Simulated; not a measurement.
Reactions of `B[Si](O)(F)F`.

Computed with an electronic-structure code on PBE0-D4/def2-TZVP structures; ΔE is electronic, products minus reactants. CCSD(T)/CBS adds triple-zeta CCSD(T) − MP2 to the extrapolated MP2 energy (def2 sets, frozen cores). This one scheme is used for every species. Functionals use def2-TZVPP. B3LYP here is the variant with VWN-RPA as its local correlation; programs differ in this. For Ge outer-core shells are correlated without core-valence functions, which leaves a few kJ/mol of doubt a bond. Scalar relativity is left out up to krypton. Each species was taken in one conformer, which may not be the lowest.

```csv
reaction,MP2/CBS(def2) (kcal/mol),B3LYP-D4 (kcal/mol),CCSD(T)/CBS(def2) (kcal/mol)
`B[Si](O)(F)F` + `NCCN` → `BNCCN` + `O[SiH](F)F`,-47.9,-46.4,-45.9
`B[Si](O)(F)F` + `CNCN` → `BN(C)CN` + `O[SiH](F)F`,-46.7,-44.4,-44.7
`B[Si](O)(F)F` + `C[NH][GeH3]` → `B[N](C)[GeH3]` + `O[SiH](F)F`,-46.9,-44.5,-44.9
`B[Si](O)(F)F` + `C[SiH2]BO` → `BC[SiH2]BO` + `O[SiH](F)F`,-14.3,-11.4,-12.4
`B[Si](O)(F)F` + `CCl` → `O[Si](F)(F)CCl` + BH₃,-5.7,-3.9,-4.5
`B[Si](O)(F)F` + `C=C(O)OC` → `B/C=C(/O)OC` + `O[SiH](F)F`,-15.8,-15.4,-13.9
`B[Si](O)(F)F` + `[CH3][AlH][OH]` → `B[O][AlH][CH3]` + `O[SiH](F)F`,-42.2,-41.9,-40.8
```

Largest T1 diagnostic: 0.014, for `BC[SiH2]BO`.

Wall-clock times of runs on species here: CCSD(T)/def2-TZVPP single point (17 runs), 0.85 s to 8.4 min each. They ran on 2 to 4 threads of various AMD EPYC and Arm Neoverse processors (where recorded), plus one NVIDIA H100 GPU for one of the runs. Some shared hosts and GPUs; development build.
